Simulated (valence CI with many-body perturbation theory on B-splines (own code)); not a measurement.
**Forbidden lines of Rf XCVIII**

Calculated by configuration interaction combined with many-body perturbation theory (CI+MBPT): five valence electrons over a frozen Dirac-Fock core [He], a basis of 9 s, 9 p, 8 d, 6 f, 3 g, 1 h functions for each j, with the one-electron correlation potential Σ1 (screened to all orders), the two-electron term Σ2, the three-electron term Σ3, Breit, model QED; selected single and double excitations, second order for the rest (own B-spline code, finite nucleus).

No measured spectrum was set against this ion. As an estimate, large intervals hold to a few tenths of a per cent, small ones and those within an open d or f shell to about a per cent. Among the levels kept, up to 1500 cm⁻¹ of a level comes from second order outside the variational space, and about a tenth of that is noise between levels of different J, which matters for small intervals.

Lines 51 to 77 of 77 in falling wavelength, among levels below 223580 × 10³ cm⁻¹, chosen from the decays that carry over 1 % of a level's rate. Wavelengths and rates use the calculated energies. Electric multipoles are in the length gauge, E1 and E2 with the static RPA response of the core. Weak lines are less certain than strong ones. Lines between different terms over intervals too small for the method are left out, as are lines whose strength nearly cancels. The highest levels of a list are the least certain.

Levels are named by their leading jj configuration (3d3/2^4 stands for four electrons in 3d with j = 3/2), which in mixed levels can hold well under half, so a name can repeat and another be missing. Letters in brackets count levels of one name in rising energy.

| λ vac (nm) | Upper | Lower | Type | A (s⁻¹) | Branch % |
| --- | --- | --- | --- | --- | --- |
| 0.06440 | (2s^2 2p1/2 2p3/2 3p3/2) J=1/2 [a] | (2s^2 2p1/2 2p3/2^2) J=3/2 | E2 | 6.49e+12 | 8.4 |
| 0.06439 | (2s^2 2p1/2 2p3/2 3p3/2) J=3/2 [a] | (2s^2 2p1/2 2p3/2^2) J=3/2 | E2 | 2.67e+12 | 3.4 |
| 0.06439 | (2s^2 2p1/2 2p3/2 3p3/2) J=7/2 | (2s^2 2p1/2 2p3/2^2) J=3/2 | E2 | 9.09e+11 | 1.1 |
| 0.06413 | (2s^2 2p1/2 2p3/2 3p3/2) J=1/2 [b] | (2s^2 2p1/2 2p3/2^2) J=5/2 | E2 | 1.47e+13 | 15.0 |
| 0.06408 | (2s^2 2p1/2 2p3/2 3p3/2) J=1/2 [b] | (2s^2 2p1/2 2p3/2^2) J=3/2 | E2 | 8.04e+12 | 8.2 |
| 0.06243 | (2s^2 2p1/2 2p3/2 3d5/2) J=9/2 | (2s^2 2p1/2 2p3/2^2) J=5/2 | M2 | 1.25e+12 | 45.5 |
| 0.06243 | (2s^2 2p1/2 2p3/2 3d5/2) J=9/2 | (2s^2 2p1/2 2p3/2^2) J=5/2 | E3 | 8.42e+10 | 3.1 |
| 0.04767 | (2s^2 2p1/2^2 4p3/2) J=3/2 | (2s^2 2p1/2^2 2p3/2) J=3/2 | E2 | 4.55e+12 | 2.5 |
| 0.04700 | (2s^2 2p1/2^2 4f7/2) J=7/2 | (2s^2 2p1/2^2 2p3/2) J=3/2 | E2 | 5.09e+13 | 3.9 |
| 0.04653 | (2s^2 2p1/2 2p3/2 3p3/2) J=5/2 [a] | (2s^2 2p1/2^2 2p3/2) J=3/2 | E2 | 2.18e+12 | 2.9 |
| 0.04653 | (2s^2 2p1/2 2p3/2 3p3/2) J=5/2 [a] | (2s^2 2p1/2^2 2p3/2) J=3/2 | M1 | 1.47e+12 | 2.0 |
| 0.04652 | (2s^2 2p1/2 2p3/2 3p3/2) J=1/2 [a] | (2s^2 2p1/2^2 2p3/2) J=3/2 | E2 | 5.03e+12 | 6.5 |
| 0.04652 | (2s^2 2p1/2 2p3/2 3p3/2) J=1/2 [a] | (2s^2 2p1/2^2 2p3/2) J=3/2 | M1 | 9.89e+11 | 1.3 |
| 0.04652 | (2s^2 2p1/2 2p3/2 3p3/2) J=3/2 [a] | (2s^2 2p1/2^2 2p3/2) J=3/2 | E2 | 9.81e+12 | 12.4 |
| 0.04651 | (2s^2 2p1/2 2p3/2 3p3/2) J=7/2 | (2s^2 2p1/2^2 2p3/2) J=3/2 | E2 | 1.08e+13 | 13.6 |
| 0.04644 | (2s^2 2p1/2 2p3/2 3p3/2) J=3/2 [b] | (2s^2 2p1/2^2 2p3/2) J=3/2 | E2 | 1.56e+12 | 2.1 |
| 0.04644 | (2s^2 2p1/2 2p3/2 3p3/2) J=3/2 [b] | (2s^2 2p1/2^2 2p3/2) J=3/2 | M1 | 1.52e+12 | 2.1 |
| 0.04643 | (2s^2 2p1/2 2p3/2 3p3/2) J=5/2 [b] | (2s^2 2p1/2^2 2p3/2) J=3/2 | E2 | 9.44e+12 | 12.0 |
| 0.04635 | (2s^2 2p1/2 2p3/2 3p3/2) J=1/2 [b] | (2s^2 2p1/2^2 2p3/2) J=3/2 | E2 | 6.31e+12 | 6.5 |
| 0.04561 | (2s 2p1/2^2 2p3/2 3p3/2) J=7/2 | (2s^2 2p1/2^2 2p3/2) J=3/2 | M2 | 8.70e+11 | 1.2 |
| 0.04545 | (2s^2 2p1/2 2p3/2 3d5/2) J=9/2 | (2s^2 2p1/2^2 2p3/2) J=3/2 | E3 | 3.27e+11 | 11.9 |
| 0.04534 | (2s 2p1/2^2 2p3/2 3d3/2) J=5/2 [a] | (2s^2 2p1/2^2 2p3/2) J=3/2 | E2 | 4.82e+13 | 6.2 |
| 0.04532 | (2s 2p1/2^2 2p3/2 3d3/2) J=7/2 | (2s^2 2p1/2^2 2p3/2) J=3/2 | E2 | 8.22e+13 | 20.9 |
| 0.04532 | (2s 2p1/2^2 2p3/2 3d3/2) J=3/2 [a] | (2s^2 2p1/2^2 2p3/2) J=3/2 | E2 | 1.70e+13 | 1.1 |
| 0.04509 | (2s 2p1/2^2 2p3/2 3d3/2) J=3/2 [b] | (2s^2 2p1/2^2 2p3/2) J=3/2 | E2 | 6.19e+13 | 4.0 |
| 0.04509 | (2s 2p1/2^2 2p3/2 3d3/2) J=5/2 [b] | (2s^2 2p1/2^2 2p3/2) J=3/2 | E2 | 4.15e+13 | 4.2 |
| 0.04506 | (2s 2p1/2^2 2p3/2 3d3/2) J=1/2 [b] | (2s^2 2p1/2^2 2p3/2) J=3/2 | E2 | 8.21e+13 | 4.9 |

Run time: the calculation behind this took 2.9 min on one thread of Arm Neoverse V1. The host was shared with other jobs, which can slow a run.
